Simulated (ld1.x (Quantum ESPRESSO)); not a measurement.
actinium: one change to a TM potential, before and after

* Element: actinium
* Generator: ld1.x (Quantum ESPRESSO) 7.5
* Type: norm-conserving Troullier–Martins (Kleinman–Bylander form)
* Functional: PBEsol
* Relativity: scalar-relativistic
* Frozen core: [Rn]
* Valence charge: 3
* Reference configuration: 6d1 7s2 7p0
* Partial waves: 7p (bound, empty): rc 3.75 bohr; 6d (bound): rc 2.95 bohr; 5f channel at -0.1 Ry: rc 4.00 bohr; 7s (bound): rc 2.80 bohr
* Local potential: the s channel
* Core correction: Bessel-smoothed model core inside 1.45 bohr

Change: wave 7s (bound): rc 2.80 bohr becomes 7s (bound): rc 3.88 bohr.

Cutoffs: the cutoffs (Ry, on a coarse ladder) from which the occupation-weighted sum of valence levels, in a spherical-Bessel basis at the reference potential, stays within 10 and 1 mRy of its value at 400 Ry; they do not see the model core or the augmentation charge, which bear on the density cutoff. Errors are all-electron minus pseudo energies relative to the spin-unpolarised reference configuration.

Predict the effect on cutoff, ghosts and configuration errors.

The potential gets softer (8 Ry and 30 Ry → 8 Ry and 8 Ry); both files keep a bound ghost (p); of the 7 tests that both files solve, the error grows in 6 and shrinks in 0 by more than 15 % and 0.3 meV (median size 17.1 → 27.8 meV). A larger radius leaves more room for a smooth pseudo-wave, so fewer plane waves are needed. More of the atom is replaced by a form fitted at one configuration, so other configurations suffer.

```tsv
quantity	base	changed
cutoff, loose	8 Ry	8 Ry
cutoff, tight	30 Ry	8 Ry
loose cutoff by channel (10 mRy a level)	d 6 Ry, s 8 Ry	d 8 Ry, s 6 Ry
bound ghosts	p	p
error for 6d1 7s1 7p0, meV [ΔE 6.30 eV]	-2.3	-10
error for 6d1 7s0 7p0, meV [ΔE 17.53 eV]	-98	-86
error for 6d1 7s1.5 7p0, meV [ΔE 2.56 eV]	-0.1	-2.0
error for 6d1.5 7s1.5 7p0, meV [ΔE 0.87 eV]	-5.3	-8.4
error for 6d2 7s1 7p0, meV [ΔE 1.76 eV]	-17	-28
error for 6d0 7s2 7p1, meV [ΔE 1.45 eV]	-18	-43
error for 6d2 7s0 7p0, meV [ΔE 7.60 eV]	-31	-52
s: phases at 4.34 bohr within 0.05 rad from the reference energy up to (Ry; the scan ends near 5)	0.1	0.9
p: phases at 4.34 bohr within 0.05 rad from the reference energy up to (Ry; the scan ends near 5)	0.2	0.1
d: phases at 4.34 bohr within 0.05 rad from the reference energy up to (Ry; the scan ends near 5)	0.9	0.7
f: phases at 4.34 bohr within 0.05 rad from the reference energy up to (Ry; the scan ends near 5)	-0.0	-0.1
```

 A true bound ghost makes a file unfit for plane-wave use even where its test errors are small: the radial tests pick states by their node count and pass the ghost by.

Of two timed runs behind this, the shorter took 1.8 s of wall time and the longer 1.9 s, on one thread (processor not recorded).
